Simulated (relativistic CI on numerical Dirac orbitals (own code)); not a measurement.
## Electric-dipole transitions in At33+

These numbers are calculated, not measured: Dirac-Coulomb-Breit CI, orbitals from a KLI potential per configuration, a model potential for QED, unscaled Slater integrals (own radial code, finite nucleus).

Configuration list (outside the closed core [Ar] 3d10): 4s2.4p6.4d10.4f6, 4s2.4p6.4d9.4f7, 4s2.4p6.4d10.4f5.5s, 4s2.4p6.4d10.4f5.5p, 4s2.4p6.4d10.4f4.5s2, 4s2.4p5.4d10.4f7, 4s2.4p6.4d10.4f4.5s.5p, 4s2.4p6.4d10.4f5.6p, 4p6.4d10.4f8. Levels of other configurations are missing.

```
λ vac (Å)                         Lower                             Upper   A (s⁻¹)        gf  Branching (%)
   53.474     4s2.4p6.4d10.4f6 7F_3 [4]   4s2.4p6.4d10.4f5.5s 5D°_4 [385]  8.21e+05  3.17e-06            3.2
   53.668     4s2.4p6.4d10.4f6 7F_2 [3]   4s2.4p6.4d10.4f5.5s 5F°_3 [364]  1.21e+06  3.65e-06            3.9
   54.055     4s2.4p6.4d10.4f6 5G_6 [5]   4s2.4p6.4d10.4f5.5s 3H°_6 [375]  3.05e+06  1.74e-05            8.5
   54.217     4s2.4p6.4d10.4f6 5G_6 [5]   4s2.4p6.4d10.4f5.5s 5F°_5 [369]  1.27e+06  6.16e-06            4.0
   54.333     4s2.4p6.4d10.4f6 5G_6 [5]   4s2.4p6.4d10.4f5.5s 3K°_6 [367]  6.50e+05  3.74e-06            2.1
   55.723     4s2.4p6.4d10.4f6 5G_6 [5]   4s2.4p6.4d10.4f5.5s 5M°_7 [331]  1.08e+06  7.53e-06            6.1
   55.883   4s2.4p6.4d10.4f6 3M_10 [17]   4s2.4p6.4d10.4f5.5s 5K°_9 [390]  1.57e+06  1.40e-05           15.0
   56.528     4s2.4p6.4d10.4f6 7F_3 [4]   4s2.4p6.4d10.4f5.5s 5F°_3 [314]  1.03e+06  3.44e-06            3.1
   56.619    4s2.4p6.4d10.4f6 5H_7 [27]   4s2.4p6.4d10.4f5.5s 3K°_8 [386]  1.30e+06  1.06e-05            5.6
   56.638    4s2.4p6.4d10.4f6 3I_5 [14]   4s2.4p6.4d10.4f5.5s 7F°_5 [350]  2.38e+06  1.26e-05            8.5
   57.362   4s2.4p6.4d10.4f6 3O_10 [43]   4s2.4p6.4d10.4f5.5s 5K°_9 [390]  1.76e+06  1.65e-05           16.8
   57.395    4s2.4p6.4d10.4f6 5L_9 [24]   4s2.4p6.4d10.4f5.5s 3M°_9 [352]  3.16e+06  2.96e-05           17.6
   57.711    4s2.4p6.4d10.4f6 5L_8 [18]   4s2.4p6.4d10.4f5.5s 5M°_8 [337]  1.28e+06  1.09e-05            9.2
   58.340    4s2.4p6.4d10.4f6 5I_7 [59]   4s2.4p6.4d10.4f5.5s 3H°_6 [383]  2.91e+06  1.93e-05           10.6
   58.499    4s2.4p6.4d10.4f6 3H_5 [45]   4s2.4p6.4d10.4f5.5s 3H°_5 [362]  3.26e+06  1.84e-05            9.1
   58.664    4s2.4p6.4d10.4f6 3I_5 [14]   4s2.4p6.4d10.4f5.5s 5L°_6 [316]  2.38e+06  1.60e-05            9.0
   58.703    4s2.4p6.4d10.4f6 5D_3 [20]   4s2.4p6.4d10.4f5.5s 5F°_4 [320]  2.54e+06  1.18e-05            8.0
   58.741    4s2.4p6.4d10.4f6 5D_3 [25]   4s2.4p6.4d10.4f5.5s 5P°_2 [330]  5.62e+06  1.45e-05           17.8
   58.882    4s2.4p6.4d10.4f6 3K_7 [66]   4s2.4p6.4d10.4f5.5s 3L°_7 [380]  3.15e+06  2.46e-05           12.9
   59.948    4s2.4p6.4d10.4f6 5H_6 [47]   4s2.4p6.4d10.4f5.5s 5H°_6 [332]  2.64e+06  1.85e-05           11.0
   60.101    4s2.4p6.4d10.4f6 3H_4 [15]   4s2.4p6.4d10.4f5.5s 5H°_3 [303]  3.11e+06  1.18e-05           13.4
   60.394    4s2.4p6.4d10.4f6 3K_7 [77]   4s2.4p6.4d10.4f5.5s 3L°_7 [347]  6.99e+06  5.74e-05           30.2
   60.576    4s2.4p6.4d10.4f6 5I_5 [30]   4s2.4p6.4d10.4f5.5s 7F°_4 [311]  2.99e+06  1.48e-05           14.4
   60.596    4s2.4p6.4d10.4f6 5I_6 [35]   4s2.4p6.4d10.4f5.5s 5H°_5 [313]  3.66e+06  2.22e-05           13.0
   60.617    4s2.4p6.4d10.4f6 3M_8 [67]   4s2.4p6.4d10.4f5.5s 5M°_8 [337]  2.24e+06  2.10e-05           16.0
   61.982    4s2.4p6.4d10.4f6 3H_4 [15]   4s2.4p6.4d10.4f5.5s 7H°_3 [297]  3.64e+06  1.47e-05           21.6
   62.251    4s2.4p6.4d10.4f6 3F_4 [41]   4s2.4p6.4d10.4f5.5s 5H°_3 [303]  3.39e+06  1.38e-05           14.6
   62.554    4s2.4p6.4d10.4f6 5K_9 [61]   4s2.4p6.4d10.4f5.5s 5I°_8 [310]  2.32e+06  2.31e-05           16.7
   63.063    4s2.4p6.4d10.4f6 3K_8 [81]   4s2.4p6.4d10.4f5.5s 7H°_7 [312]  4.51e+06  4.04e-05           31.5
   63.165  4s2.4p6.4d10.4f6 3M_10 [155]  4s2.4p6.4d10.4f5.5s 3M°_10 [360]  5.30e+06  6.66e-05           36.7
```

Terms are leading LS components. Brackets give the number of a level in order of energy, since labels repeat. The list gives strong lines, with weight on those to low levels, without lines whose two gauges differ by over a factor of 2.5, among the lowest 400 of 9685 levels, so that lines to higher ones, which can be the strongest, are missing. Levels whose partners in the same complex of configurations lie outside the list can be far off, and so can their lines. Rates are taken at the computed energies, electric ones in the length gauge.

At this charge energies of transitions that change n are usually good to better than 1 %, and those within a shell (Δn = 0) to a few per cent. Terms inside the open d or f shell come out 10 to 20 % too wide with unscaled integrals.

LS names give the leading component of a level, which can be under half, so a name can repeat, a term be missing and a line seem to break the LS rules.

Cost: the run behind this needed 14 s (wall time) on one thread (processor not recorded).
